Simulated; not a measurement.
`CC(F)[SiH2][CH2][InH2]` + `C#CO` → `C#COC(C)F` + `[SiH3][CH2][InH2]`  (substitution at a C–Si bond)

Computed with an electronic-structure code on PBE0-D4/def2-TZVP structures; ΔE is electronic, products minus reactants. CCSD(T)/CBS is the MP2 limit (def2-TZVPP, def2-QZVPP) plus CCSD(T) − MP2 in def2-TZVPP, frozen cores. This one scheme is used for every species. Functionals use def2-TZVPP. B3LYP here is the variant with VWN-RPA as its local correlation; programs differ in this. Elements past krypton have def2 core potentials. For In outer-core shells are correlated without core-valence functions, which leaves a few kJ/mol of doubt a bond. One conformer a species, not always the lowest. Close contacts that the SMILES don't draw, and that count in the energies: In···F 2.49 Å in `CC(F)[SiH2][CH2][InH2]`.

`CC(F)[SiH2][CH2][InH2]`:

Z-matrix (Å, degrees):
```
Si
C 1 1.845
C 1 1.914 2 107.4
In 1 3.279 2 39.2 3 -36.5
H 1 1.493 2 116.4 3 118.3
H 1 1.488 2 111.2 3 -116.9
H 2 1.092 1 111.8 3 -83.5
H 2 1.093 1 110.0 3 155.7
F 3 1.442 1 105.9 2 -48.4
C 3 1.505 1 115.4 2 70.4
H 3 1.093 1 112.1 2 -161.4
H 4 1.723 1 109.2 2 -113.5
H 4 1.726 1 122.7 2 89.4
H 10 1.093 3 109.2 1 66.6
H 10 1.093 3 111.6 1 -52.8
H 10 1.093 3 111.2 1 -173.9
```

`C#CO`:

```xyz
5

C     0.426    0.905    0.488
C     0.065   -0.037   -0.158
O    -0.279   -1.038   -0.915
H     0.743    1.738    1.065
H    -0.955   -1.569   -0.479
```

`C#COC(C)F`:

```xyz
11

C    -0.770    2.312    0.842
C    -0.018    1.602    0.235
O     0.795    0.850   -0.432
C     0.824   -0.521   -0.012
C    -0.354   -1.277   -0.542
F     1.976   -1.004   -0.531
H    -1.422    2.961    1.374
H     0.900   -0.536    1.080
H    -0.299   -2.317   -0.221
H    -0.356   -1.233   -1.632
H    -1.277   -0.837   -0.160
```

`[SiH3][CH2][InH2]`:

Cartesian coordinates in Å:
```
Si 1.285 0.200 -0.735
C -0.524 0.496 -0.415
In -1.276 -0.633 1.267
H 1.807 0.974 -1.896
H 1.536 -1.244 -1.003
H 2.092 0.577 0.461
H -1.098 0.213 -1.302
H -0.688 1.559 -0.218
H -1.223 0.072 2.842
H -1.912 -2.214 1.000
```

```tsv
level	ΔE (kcal/mol)	difference from CCSD(T)/CBS
PBE-D4	12.3	-1.8
r2SCAN-D4	12.3	-1.8
PBE0-D4	12.0	-2.1
B3LYP-D4	12.1	-2.0
ωB97X-V	11.8	-2.3
ωB97M-V	13.2	-0.9
B2PLYP	10.6	-3.5
PBE	10.5	-3.6
r2SCAN	11.8	-2.3
PBE0	10.4	-3.7
B3LYP	9.3	-4.8
HF/def2-TZVPP	6.0	-8.1
MP2/def2-TZVPP	12.6	-1.5
SCS-MP2/def2-TZVPP	11.2	-2.9
CCSD/def2-TZVPP	11.4	-2.7
CCSD(T)/def2-TZVPP	12.0	-2.1
HF/def2-QZVPP	6.0	-8.1
MP2/def2-QZVPP	13.8	-0.3
SCS-MP2/def2-QZVPP	12.4	-1.7
HF/CBS(def2)	6.0	-8.1
MP2/CBS(def2)	14.7	0.6
CCSD/CBS(def2)	13.6	-0.5
CCSD(T)/CBS	14.1	0
```

Largest T1 diagnostic among the species: 0.013.

In def2-TZVPP, CCSD(T) changes the Hartree–Fock value by +6.0 kcal/mol (the triples alone add +0.5 kcal/mol) and MP2 changes it by +6.6 kcal/mol. The D4 term adds +2.9 kcal/mol with B3LYP and +1.6 kcal/mol with PBE0; it sums over pairs of atoms, weighted by their polarisabilities, and B3LYP, whose exchange is more repulsive, gets the larger term.

CCSD(T)/CBS has its own doubt, a few kJ/mol and more with outer-core shells, so smaller differences from it don't rank the levels.

Wall-clock times of runs on species here (5 to 16 atoms): PBE0-D4/def2-TZVPP single point (4 runs), 0.45 to 4.9 s each on 2 to 4 threads, plus one NVIDIA H100 GPU for one of the runs; r2SCAN-D4/def2-TZVPP single point (4 runs), 1 to 8.5 s each on 2 to 4 threads, plus one NVIDIA H100 GPU for one of the runs; B3LYP-D4/def2-TZVPP single point (4 runs), 0.65 to 8 s each on 2 to 4 threads, plus one NVIDIA H100 GPU for one of the runs; MP2/def2-QZVPP single point (3 runs), 4.7 to 29 s each on 2 to 4 threads, plus one NVIDIA H100 GPU for one of the runs; CCSD(T)/def2-QZVPP single point, 33 s on 4 threads; PBE0-D4/def2-TZVP vibrational analysis (3 runs), 10 s to 3.3 min each on 2 to 4 threads, plus one NVIDIA H100 GPU for one of the runs. They ran on various AMD EPYC and Arm Neoverse processors. The hosts and some GPUs were shared with other jobs. The program was a development build.
